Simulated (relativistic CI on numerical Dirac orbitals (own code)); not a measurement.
# What each ingredient does to the levels of Ds32+

Base calculation: Dirac-Coulomb-Breit CI, orbitals from a KLI potential per configuration, QED by a radiative potential, unscaled Slater integrals.

Configurations in the expansion (outside the closed core [Kr] 4d10 4f14): 5s2 5p6 5d10, 5s2 5p6 5d9 5f, 5s2 5p6 5d9 6s, 5s2 5p6 5d9 5g, 5s2 5p5 5d10 5f, 5s2 5p6 5d9 6p, 5s2 5p5 5d10 5g, 5s 5p6 5d10 5f, 5s2 5p6 5d9 6d. Double excitations out of closed p, d and f shells are left out; levels of such configurations are missing from the list, as are those of other unlisted configurations, and high levels can miss mixing partners.

Variants: (1) valence Slater integrals scaled by 0.9; (2) QED terms removed. Shifts of the energy above 5s2 5p6 5d10 1S_0, in eV, for the lowest level and the first level of each name with at least 55 % of one term (blank where a level changes its place among those of its configuration and J or its character, or is not in the variant):

```csv
Level,Base,Δ(1),Δ(2)
5s2 5p6 5d10 1S_0,0.000,0.000,0.000
5s2 5p6 5d9 5f 3P°_0,187.313,+0.842,+0.065
5s2 5p6 5d9 5f 3P°_1,189.887,+0.653,+0.063
5s2 5p6 5d9 5f 3H°_5,193.029,+0.290,+0.065
5s2 5p6 5d9 5f 3F°_3,195.717,+0.036,+0.064
5s2 5p6 5d9 5f 3H°_6,199.317,+0.439,+0.038
5s2 5p6 5d9 5f 3F°_4,203.353,+0.027,+0.038
5s2 5p6 5d9 5f 3G°_5,204.848,-0.127,+0.038
5s2 5p6 5d9 5f 3D°_1,211.706,-0.059,+0.029
5s2 5p6 5d9 6s 3D_3,220.154,+0.075,-0.776
5s2 5p6 5d9 6s 1D_2,221.622,-0.064,-0.776
5s2 5p6 5d9 5f 3H°_4,224.860,+0.327,+0.007
5s2 5p6 5d9 5f 3G°_3,230.733,-0.252,+0.006
5s2 5p6 5d9 6s 3D_1,253.000,+0.062,-0.835
5s2 5p6 5d9 6s 3D_2,253.949,-0.037,-0.835
5s2 5p6 5d9 5f 1P°_1,261.727,-4.094,+0.014
5s2 5p6 5d9 6p 3F°_2,302.994,+0.176,-0.258
5s2 5p6 5d9 6p 3F°_4,351.158,+0.052,-0.185
5s2 5p6 5d9 6p 1P°_1,352.444,-0.070,-0.185
5s2 5p6 5d9 6p 3D°_3,353.820,-0.214,-0.185
5s2 5p6 5d9 6p 3P°_0,382.322,+0.212,-0.244
5s2 5p5 5d10 5f 3D_1,383.375,+1.868,+0.256
```

At this charge energies of transitions that change n are usually good to better than 1 %, and those within a shell (Δn = 0) to a few per cent.

Ionisation energy from the two ground configurations alone: base 1086.73 eV. The NIST ASD value (theoretical) is 1087 eV.

LS names give the leading component of a level, which can be under half, so a name can repeat, a term be missing and a line seem to break the LS rules.

Time and hardware: 3 timed runs behind this took 0.55 to 0.65 s of wall time each, on one thread of Intel Xeon 6975P-C (Granite Rapids). The hosts were shared, so the times are rough.
